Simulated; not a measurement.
Values are calculated unless marked as measured or tabulated.
All-electron atom: neutral dubnium in [Rn] 5f14 6d3 7s2 (the NIST ground configuration). Code: a radial shooting solver on a logarithmic mesh with Libxc functionals. Model: Dirac Kohn-Sham, PBE, spin-unpolarised, spherical densities, point nucleus; open shells fill j = l - 1/2 first. Some entries of the table are withheld. Estimate them.

orbital  occ.  eigenvalue (eV)  <r^2> (bohr^2)  <1/r> (bohr^-1)
1s1/2       2        -161813.8       0.0001742            162.0
2s1/2       2        -31880.21        0.002510              (1)
2p1/2       2        -30831.73        0.001671            42.04
2p3/2       4        -23238.20        0.002825            26.61
3s1/2       2        -8371.777         0.01643            15.02
3p1/2       2        -7902.694         0.01456            14.85
3p3/2       4        -6093.139         0.02056            10.74
3d3/2       4        -5405.642         0.01517            10.65
3d5/2       6        -5073.856         0.01671            9.960
4s1/2       2        -2294.341         0.07442            6.408
4p1/2       2        -2076.626         0.07312            6.273
4p3/2       4        -1574.735         0.09803            4.872
4d3/2       4        -1247.155         0.09433            4.702
4d5/2       6        -1161.286          0.1017            4.459
4f5/2       6        -729.8865         0.08962            4.232
4f7/2       8        -705.3662         0.09292            4.141
5s1/2       2        -549.0357             (2)            2.928
5p1/2       2        -457.0853          0.3138            2.806
5p3/2       4        -321.4776          0.4206            2.263
5d3/2       4        -190.9385          0.4944            2.048
5d5/2       6        -171.2589          0.5362            1.947
6s1/2       2         -82.8497           1.380            1.234
6p1/2       2         -53.9271           1.679              (3)
6p3/2       4         -31.3142           2.526              (4)
5f5/2       6         -24.0034          0.9466            1.484
5f7/2       8         -20.6786           1.009            1.440
7s1/2       2          -6.1483           11.33           0.4006
6d3/2       3          -3.1865           7.452           0.5337
6d5/2       0          -2.1227           9.556           0.4783

Answer. 
(1) 2s1/2 <1/r> (bohr^-1): 42.32
(2) 5s1/2 <r^2> (bohr^2): 0.2969
(3) 6p1/2 <1/r> (bohr^-1): 1.106
(4) 6p3/2 <1/r> (bohr^-1): 0.8671

The calculation behind this took 0.32 s of wall time on one thread (processor not recorded).
